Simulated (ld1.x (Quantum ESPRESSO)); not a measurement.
Pseudopotential generation for Co (Z = 27): TM, LDA (PZ), non-relativistic.

Co (Z = 27), norm-conserving Troullier–Martins (Kleinman–Bylander form), made with ld1.x (Quantum ESPRESSO) 7.5 (LDA (PZ), non-relativistic). Core [Ne], reference 3s2 3p6 3d7 4s2 4p0. Waves: 3s (bound): rc 1.30 bohr; 3p (bound): rc 1.00 bohr; 3d (bound): rc 1.55 bohr. Local part: all-electron potential smoothed inside 0.95 bohr (lloc = -1). Core correction: Bessel-smoothed model core, default radius (core density twice the valence density).

Occupied shells without a wave of their own: 4s. They enter only through the test configuration that unscreens the potential, and ld1.x also counts them in the model core charge.

All-electron outer shells of the reference configuration (LDA (PZ), non-relativistic, ld1.x):

```tsv
shell	level (eV)	outermost node (bohr)	outermost maximum (bohr)
2p	-766.07	–	0.17
3s	-99.36	0.32	0.67
3p	-64.98	0.29	0.68
3d	-8.77	–	0.66
4s	-5.57	0.97	2.32
4p	-1.42	1.06	3.21
```

What the tests gave:

- Cutoffs needed: 120 Ry and 200 Ry (the cutoffs (Ry, on a coarse ladder) from which the occupation-weighted sum of valence levels, in a spherical-Bessel basis at the reference potential, stays within 10 and 1 mRy of its value at 400 Ry)
- Ghost test: no extra level below or beside the all-electron valence levels (s, p, d, f tested) (spherical-Bessel basis up to 400 Ry, 20 bohr box)
- Largest excitation error: -3248 meV (all-electron minus pseudo) for 3s2 3p6 3d6 4s0 4p0, out of 7 test configurations

The potential misses its own reference levels by up to 0.4 eV. ld1.x takes every shell without a wave as core, so the model core holds the 4s electrons as well and exchange and correlation see them twice. This cancels in the reference configuration, but the file is broken for other ones, and its errors say nothing about a proper core correction.

Generation and tests took about 1.8 s on one core of a shared server CPU.
